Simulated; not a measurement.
`C=C[SiH2]N` + H₂ → `C=C[SiH3]` + NH₃  (hydrogenolysis of the Si–N bond)

Isolated molecules relaxed with PBE0-D4/def2-TZVP; ΔE leaves out vibrations. CBS: MP2 limit from def2 TZ/QZ plus the TZ coupled-cluster correction, frozen cores. This one scheme is used for every species. DFT in def2-TZVPP. B3LYP here is the variant with VWN-RPA as its local correlation; programs differ in this. HSE06 is defined as in plane-wave codes. Each species was taken in one conformer, which may not be the lowest.

`C=C[SiH2]N`:

Z-matrix (Å, degrees):
```
Si
C 1 1.865
N 1 1.715 2 114.9
H 1 1.488 2 108.4 3 -120.8
H 1 1.488 2 108.4 3 120.8
C 2 1.330 1 123.1 3 0.1
H 2 1.091 1 118.8 3 -179.9
H 3 1.006 1 121.5 2 75.9
H 3 1.006 1 121.5 2 -76.3
H 6 1.087 2 122.6 1 180.0
H 6 1.087 2 121.2 1 -0.0
```

H₂:

Cartesian coordinates in Å:
```
H -0.347 -0.098 0.097
H 0.347 0.098 -0.097
```

`C=C[SiH3]`:

```xyz
9

C     1.209    0.669   -0.688
C     0.559    0.255    0.395
Si   -1.098   -0.585    0.325
H     0.800    0.536   -1.686
H     2.178    1.159   -0.631
H     1.023    0.419    1.366
H    -1.027   -1.946    0.923
H    -1.527   -0.693   -1.094
H    -2.116    0.186    1.089
```

NH₃:

Z-matrix (Å, degrees):
```
N
H 1 1.013
H 1 1.013 2 107.1
H 1 1.013 2 107.1 3 -114.5
```

Question: Is it downhill or uphill in electronic energy at CCSD(T)/CBS, and by how much? (An estimate is asked.)

Answer: Computed: Uphill: ΔE = +28.0 kJ/mol.

Question: What do these levels give: PBE0-D4, B3LYP-D4, r2SCANh-D4, r2SCAN0-D4, ωB97X-V, B2PLYP, PBE, PBE0, r2SCAN0, HSE06, MP2/def2-SVP, SCS-MP2/def2-QZVPP? (Estimate.)

Answer: Computed: PBE0-D4 24.6, B3LYP-D4 28.1, r2SCANh-D4 29.9, r2SCAN0-D4 29.2, ωB97X-V 26.7, B2PLYP 25.0, PBE 19.9, PBE0 20.3, r2SCAN0 27.6, HSE06 20.4, MP2/def2-SVP 21.6, SCS-MP2/def2-QZVPP 29.6 kJ/mol.

Largest T1 diagnostic among the species: 0.011.

At CCSD(T), def2-SVP lies −14.4 kJ/mol from the extrapolated value and def2-TZVPP −2.8 kJ/mol. In def2-TZVPP, CCSD(T) changes the Hartree–Fock value by +9.7 kJ/mol (the triples alone add +2.6 kJ/mol) and MP2 changes it by +17.0 kJ/mol. The D4 term adds +7.9 kJ/mol with B3LYP and +4.3 kJ/mol with PBE0; it sums over pairs of atoms, weighted by their polarisabilities, and B3LYP, whose exchange is more repulsive, gets the larger term.

Wall-clock times of runs on species here (2 to 11 atoms): CCSD(T)/def2-SVP single point (4 runs), 0.1 to 8 s each; B3LYP-D4/def2-TZVPP single point (4 runs), 0.1 to 11 s each; r2SCANh-D4/def2-TZVPP single point (4 runs), 0.2 to 12 s each; CCSD(T)/def2-QZVPP single point (2 runs), 0.15 to 10 s each; CCSD(T)/def2-TZVPP single point (4 runs), 0.1 s to 3.6 min each; PBE0-D4/def2-TZVP vibrational analysis (4 runs), 0.15 s to 5.3 min each. They ran on 2 threads of AMD EPYC 7R13 (where recorded). Some hosts were shared with other jobs. The program was a development build.
